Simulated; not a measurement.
`C[B]([GeH3])[AlH][F]` + `[NH2][GeH3]` → `[GeH3][NH][GeH3]` + `C[BH][AlH][F]` at 400 K and 1 bar (cleavage of the Ge–B bond).

Program: an electronic-structure code. Geometries: PBE0-D4/def2-TZVP. ΔE: electronic, gas phase. CCSD(T)/CBS is the MP2 limit (def2-TZVPP, def2-QZVPP) plus CCSD(T) − MP2 in def2-TZVPP, frozen cores. For Ge outer-core shells are correlated without core-valence functions, which leaves a few kJ/mol of doubt a bond. Scalar relativity is left out up to krypton. Each species was taken in one conformer, which may not be the lowest.

```tsv
species	CCSD(T)/CBS energy (Eh)	H − E (kJ/mol)	S (J/(mol·K))
`C[B]([GeH3])[AlH][F]`	-2485.01821	232.2	459.0
`[NH2][GeH3]`	-2133.81884	149.5	296.9
`[GeH3][NH][GeH3]`	-4211.13400	195.5	385.1
`C[BH][AlH][F]`	-407.70477	180.7	366.9
```

H − E and S are ideal-gas, rigid-rotor, harmonic terms from PBE0-D4/def2-TZVP, for one conformer and one mirror image of each species. 1 Eh = 2625.50 kJ/mol, R = 8.31446 J/(mol·K).

**Question.** By hand: ΔE, ΔH, ΔS and ΔG.

**Answer.** ΔE = (-4211.13400) + (-407.70477) − (-2485.01821) − (-2133.81884) = -0.00172 Eh = -4.5 kJ/mol. Δ(H − E) = 195.5 + 180.7 − 232.2 − 149.5 = -5.5, so ΔH = -10.0 kJ/mol. ΔS = 385.1 + 366.9 − 459.0 − 296.9 = -3.9 J/(mol·K). ΔG = -10.0 − 400 × (-3.9)/1000 = -8.4 kJ/mol.

**Question.** By hand: the equilibrium constant, and the temperature at which ΔG would vanish if ΔH and ΔS stayed fixed.

**Answer.** log₁₀ K = −ΔG/(RT ln 10) = 1.1. ΔG = 0 at ΔH/ΔS = 2564 K, far beyond where these terms or the molecules hold.

The number of gas molecules stays the same, so ΔS is small and ΔH decides. A doubt of 5 kJ/mol in ΔE shifts log₁₀ K by 0.7 here. Other conformers and mirror images would add mixing entropy, several J/(mol·K) or more a flexible species. Modes under 60 cm⁻¹, often nearly free rotors, make the harmonic entropy too high. These are equilibria of isolated gas molecules and say nothing of rates. Largest T1 diagnostic: 0.013 (customary marks: 0.02 for closed shells, 0.045 for open ones).

Wall times of runs on species here (7 to 12 atoms): PBE0-D4/def2-TZVPP single point (4 runs), 1.4 to 6 s each; MP2/def2-QZVPP single point (4 runs), 9 to 63 s each; PBE0-D4/def2-TZVP relaxation (4 runs), 9 to 54 s each; CCSD(T)/def2-TZVPP single point (4 runs), 19 s to 6.9 min each; PBE0-D4/def2-TZVP vibrational analysis (4 runs), 38 s to 4.2 min each. They ran on 2 to 4 threads of Arm Neoverse V1 or Arm Neoverse V2 (where recorded). Some hosts were shared, so the times are rough. The program was a development build.
